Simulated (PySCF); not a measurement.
A side-by-side comparison of computed properties.

First species: C10H9F.
InChI=1S/C10H9F/c11-10-6-5-8-3-1-2-4-9(8)7-10/h1-4,7H,5-6H2

Second species: C5H11NOSi.
SMILES: `C=CCNC(=O)[SiH2]C`

Levels: PBE0/pcSseg-1 for dipole moment, HOMO energy, LUMO energy and HOMO–LUMO gap; GFN2-xTB for rotational constant A and rotational constant C. Geometries: GFN2-xTB. Each structure is a single optimised conformer of the isolated species, non-relativistic unless stated. Electronic properties by PySCF.

The conformers computed, where there is a choice (atom-mapped SMILES and torsion angles):
- `[CH2:1]=[CH:2][CH2:3][NH:4][C:5](=[O:6])[SiH2:7][CH3:8]`: C1–C2–C3–N4 127°, C2–C3–N4–C5 120°, C3–N4–C5–O6 3°, N4–C5–Si7–C8 -112°

(1) Which of the two has the higher LUMO energy, and by how much?

(2) Which of the two has the higher HOMO–LUMO gap, and by how much?

(3) Which of the two has the higher HOMO energy, and by how much?

(4) Which of the two has the higher rotational constant A, and by how much?

(5) Which of the two has the higher rotational constant C, and by how much?

(6) Which of the two has the higher dipole moment, and by how much?

Answers

(1) The second: -0.21 eV against -0.83 eV, a difference of 0.62 eV.

(2) The second: 6.63 eV against 5.45 eV, a difference of 1.18 eV.

(3) The first: -6.28 eV against -6.84 eV, a difference of 0.56 eV.

(4) The second: 4.566 GHz against 2.662 GHz, a difference of 1.904 GHz.

(5) The second: 0.631 GHz against 0.625 GHz, a difference of 0.006 GHz.

(6) The second: 3.19 D against 1.43 D, a difference of 1.76 D.

On the first: The dipole equals about 4.8 × 10⁻³⁰ C·m (1 D = 3.33564 × 10⁻³⁰ C·m). A dipole of 1.43 D is allowed in C1, and pure rotational transitions are dipole-allowed.

On the second: The dipole matches unit charges of opposite sign 0.66 Å apart (1 e·Å = 4.8032 D). A dipole of 3.19 D is allowed in C1, and pure rotational transitions are dipole-allowed.

Time and hardware: of two timed runs behind this (PBE0/pcSseg-1 NMR shielding; inputs of 19 to 20 atoms), the shorter needed 31 s of wall time and the longer 58 s, on one thread of Arm Neoverse V1 (where recorded). Some hosts were shared with other jobs.
